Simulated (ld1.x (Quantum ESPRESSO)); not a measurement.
# Transferability test, TM potential for americium

```json
{
  "Element": "americium",
  "Generator": "ld1.x (Quantum ESPRESSO) 7.5",
  "Type": "norm-conserving Troullier–Martins (Kleinman–Bylander form)",
  "Functional": "Wu–Cohen",
  "Relativity": "scalar-relativistic",
  "Frozen core": "[Xe] 4f14 5d10 6s2",
  "Valence charge": "15",
  "Reference configuration": "5f7 6p6 6d0 7s2 7p0",
  "Partial waves": "7s (bound): rc 3.10 bohr; 6p (bound): rc 2.35 bohr; 5f (bound): rc 1.35 bohr; 6d (bound, empty): rc 3.15 bohr",
  "Local potential": "the d channel",
  "Core correction": "a·sin(br)/r model core inside 1.05 bohr"
}
```

Energies are relative to the spin-unpolarised reference configuration 5f7 6p6 6d0 7s2 7p0; without spin polarisation the order of configurations can differ from experiment. Not all tests gave a result: 2 of 7 tests not solved or not reliable. Left out of the table: 5f7 6p5 6d0 7s2 7p0 (solver errors, printed error -1266 eV); 5f6 6p6 6d1 7s1 7p0 (solver errors, printed error -1664 eV). The frozen-core shift is the all-electron ΔE with the core orbitals held at their reference shape minus the fully relaxed ΔE.

```tsv
valence configuration	charge	ΔE all-electron (eV)	error AE − PS (meV)	frozen-core shift (meV)
5f7 6p6 6d0 7s1 7p0	+1	6.398	-14	+6.5
5f7 6p6 6d0 7s0 7p0	+2	18.147	-48	n/a
5f6 6p6 6d0 7s0 7p0	+3	40.856	+90	+46
5f7 6p6 6d1 7s1 7p0	0	2.730	-6.1	+2.6
5f8 6p6 6d0 7s0 7p0	+1	7.895	-238	+90
```

These tests converged, but a pseudo level misses the all-electron one widely, so the file describes the atom poorly there or has found another state: 5f6 6p6 6d0 7s0 7p0: empty 7s by 6.2 eV.

Note: ghost state, extra bound levels that the all-electron valence spectrum of the same l lacks: s at -9.5 eV. A true bound ghost makes a file unfit for plane-wave use.

The run behind this took 6 s of wall time on one thread (processor not recorded).
